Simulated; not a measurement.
Results of a calculation; reference values are marked as such.
Charge is removed step by step from the 5s down level of the californium ion Cf+, starting from [Kr] 4d10 4f14 5s(up 1, down 1) 5p6 5d10 5f10 6s2 6p6 7s1. Code: a radial shooting solver on a logarithmic mesh with Libxc functionals. Model: non-relativistic Kohn-Sham, PBE, spin-polarised, spherical densities, point nucleus; open shells are filled with parallel spins first (spin-orbit coupling, left out, can overturn this in heavy ions); relativity is left out, which matters for an element this heavy.

removed (e)  E - E(0) (eV)  eigenvalue (eV)  E minus straight line (eV)
0                    0.000          -295.16                       0.000
0.25                74.334          -299.54                      -1.698
0.5                 149.78          -304.05                      -2.284
0.75                226.37          -308.68                      -1.728
1                   304.13          -313.42                       0.000

Removing the whole electron costs 304.13 eV by Delta-SCF, against 295.16 eV from minus the eigenvalue at the starting occupation. Slater's transition state (half an electron removed) gives 304.05 eV. Integrating minus the eigenvalue over the occupation (Janak's theorem) gives 304.13 eV. The mean slope of the eigenvalue, de/dn, is 18.3 eV per electron.

Cost: 5 timed runs behind this took 0.25 to 0.27 s of wall time each (median 0.26 s), on one thread (processor not recorded).
